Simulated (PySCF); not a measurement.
NICS in isomers of C8H8N2.

Definitions: NICS(0) = −σiso at the ring centroid; NICS(1) = −σiso and NICS(1)zz = −σzz at ±1 Å along the ring normal z. Level: GIAO PBE0/pcSseg-1 (PySCF, non-relativistic, gas phase) on the GFN2-xTB geometries, one conformer each. Atom numbers follow the mapped SMILES.

Problem. Order these rings by mean NICS(1)zz, lowest (most negative) first (ppm).
A. ring C3–C4–C5–N6–N7–C8 in `[CH:1]#[C:2][c:3]1[cH:4][cH:5][n:6][n:7][c:8]1[CH2:9][CH3:10]`
B. ring C3–C4–C5–N6–N7 in `[CH:1]#[C:2][c:3]1[cH:4][cH:5][n:6][n:7]1[CH:8]1[CH2:9][CH2:10]1`
C. ring C5–C6–N7–N8–C9 in `[CH3:1][c:2]1[cH:3][cH:4][c:5]2[cH:6][n:7][nH:8][c:9]2[cH:10]1`
D. ring C3–C4–C5–N6–N7 in `[CH:1]#[C:2][c:3]1[cH:4][cH:5][n:6][n:7]1[CH2:8][CH:9]=[CH2:10]`

Solution. C (-32.0), D (-29.7), B (-28.5), A (-25.9).

| SMILES | ring | NICS(0) | NICS(1) | NICS(1)zz | HOMA | rms pucker (Å) | ring atoms with four or more neighbours |
| --- | --- | --- | --- | --- | --- | --- | --- |
| Cc1ccc2cn[nH]c2c1 | 5-membered ring with 2 N; formal bonds all aromatic | -13.4 | -12.5 | -32.0 | 0.86 | 0.00 | 0 |
| C#Cc1ccnn1CC=C | 5-membered ring with 2 N; formal bonds all aromatic | -13.4 | -11.7 | -29.7 | 0.98 | 0.00 | 0 |
| C#Cc1ccnn1C1CC1 | 5-membered ring with 2 N; formal bonds all aromatic | -13.1 | -11.6 | -28.5 | 0.98 | 0.00 | 0 |
| C#Cc1ccnnc1CC | 6-membered ring with 2 N; formal bonds all aromatic | -5.5 | -11.0 | -25.9 | 0.96 | 0.00 | 0 |

NICS(0) ties some rings at the printed digit and otherwise keeps the order. The isotropic NICS(1) gives the same order. Over the 4 rings with a HOMA value its correlation coefficient with NICS(1)zz is 0.70. HOMA uses Krygowski's 1993 parameters. NICS(1) and NICS(1)zz are means over the two faces.

Run times: 4 timed runs behind this (PBE0/pcSseg-1 NMR shielding; inputs of 18 atoms) needed 40 s to 1.8 min of wall time each, on one thread of Arm Neoverse V1 (where recorded). Some hosts were shared, so the times are rough.
